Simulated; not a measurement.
Values are calculated unless marked as measured or tabulated.
All-electron atom: Pa IV in [Xe] 4f14 5d10 5f2 6s1 6p6 6f1 (not the ground configuration). Code: a radial shooting solver on a logarithmic mesh with Libxc functionals. Model: scalar-relativistic Kohn-Sham, exchange-only r2SCAN, spin-polarised, spherical densities, finite nucleus; open shells are filled with parallel spins first (spin-orbit coupling, left out, can overturn this in heavy ions); meta-GGA in the generalised Kohn-Sham scheme; Fermi nuclear charge, rms radius 5.6995 fm.

Normalised radial functions P(r) = r R(r), r in bohr:

r         5f down
0.002808   0.0000
0.003295   0.0000
0.003898   0.0000
0.004575   0.0000
0.005369   0.0000
0.006351   0.0000
0.007453   0.0000
0.008746   0.0001
0.01035    0.0001
0.01214    0.0002
0.01425    0.0004
0.01685    0.0007
0.01978    0.0012
0.02321    0.0022
0.02746    0.0038
0.03222    0.0064
0.03781    0.0107
0.04473    0.0181
0.05249    0.0290
0.06159    0.0456
0.07286    0.0711
0.0855     0.1054
0.1003     0.1509
0.1177     0.2075
0.1393     0.2759
0.1635     0.3428
0.1918     0.4002
0.2269     0.4344
0.2663     0.4251
0.3125     0.3611
0.3696     0.2280
0.4338     0.0441
0.5091    -0.1787
0.6022    -0.4243
0.7067    -0.6341
0.8293    -0.7907
0.981     -0.8782
1.151     -0.8861
1.351     -0.8317
1.598     -0.7243
1.875     -0.5950
2.201     -0.4555
2.603     -0.3146
3.055     -0.2006
3.585     -0.1152
4.207     -0.0587
4.977     -0.0247
5.84      -0.0091
6.854     -0.0027
8.108     -0.0006
9.514     -0.0001
11.17     0.0000
13.21     0.0000
15.5      0.0000

5f down (empty): eigenvalue -27.759 eV, 1 radial node at r = 0.449 bohr, <r> = 1.41 bohr, 90 % of the charge inside 2.24 bohr.

Timing: the run behind this took 0.28 s of wall time on one thread (processor not recorded).
